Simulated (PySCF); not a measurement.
CH6AlClO2Si, SMILES [OH][Al]([OH])[CH2][SiH2]Cl. Heavy atoms are numbered as in [SiH2:1]([Cl:2])[CH2:3][Al:4]([OH:5])[OH:6]. Hydrogens are named by the atom that carries them.

The structure is a stationary point at PBE-D3(BJ)/def2-SVP. The structure was generated by enumeration; whether it is a known compound was not checked. The values are those of a single conformer.

These are PBE0/def2-TZVP run with PySCF values and carry that method's errors.

ESP charges are fitted to the potential on shells at 1.4 to 2.0 van der Waals radii. Atomic charges (e), one atom of each kind:

```csv
atom,Löwdin,Mulliken,IAO,meta-Löwdin,ESP fit
Si1 (SiH2),-0.04,0.29,0.82,0.68,0.20
Cl2,0.17,-0.27,-0.34,-0.32,-0.18
C3 (CH2),(withheld),-0.50,-0.94,-0.76,-0.36
Al4,(withheld),0.66,1.29,1.15,0.94
O5 (OH),-0.14,-0.55,-0.83,-0.78,-0.79
H on Si1,(withheld),-0.01,-0.13,-0.10,-0.03
H on C3,0.18,0.16,0.18,0.15,0.11
H on O5,(withheld),0.32,0.36,0.35,0.41
```

Question: What belongs in the gaps? (The exact figures need the calculation; the answer reports its results.)

Answer: 
- C3 (CH2), Löwdin: -0.49
- Al4, Löwdin: -0.04
- H on Si1, Löwdin: -0.03
- H on O5, Löwdin: 0.18
